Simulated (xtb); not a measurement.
Intended: H₄P, charge +1, singlet, at a GFN2-xTB geometry, atoms displaced at random by about 0.06 Å a coordinate, GFN2-xTB (xtb).

Here is a job for xtb.
```
$ xtb mol.xyz --gfn 2 --chrg 1 --uhf 0 --ohess --alpb beenzene --json

# file mol.xyz
5

P      0.12572818    -0.03222154     0.01693742
H      0.02848432     1.25372332    -0.45715153
H      1.05592971    -0.73144374    -0.36650704
H     -1.14361452    -0.69410894    -0.51905907
H      0.00432479     0.09736031     1.47621177
```

It wrote (shortened):

```
   ID    Z sym.   atoms
    1   15 P      1
    2    1 H      2-5

           -------------------------------------------------
          |                Calculation Setup                |
           -------------------------------------------------

########################################################################
[ERROR] Program stopped due to fatal error
-2- Could not setup defaults
-1- solv_model_loadInternalParam: solvent: 'beenzene' is not parametrized
########################################################################
```

Question: Find the mistake and give the fix.

Answer: The solvent name is misspelt. The program stops before any SCF cycle: `-1- solv_model_loadInternalParam: solvent: 'beenzene' is not parametrized`. Mend: a solvent from the ALPB list, or none as in the mended run.
```diff
-$ xtb mol.xyz --gfn 2 --chrg 1 --uhf 0 --ohess --alpb beenzene --json
+$ xtb mol.xyz --gfn 2 --chrg 1 --uhf 0 --ohess --json
```
The mended run converges to -4.07821 Eh.
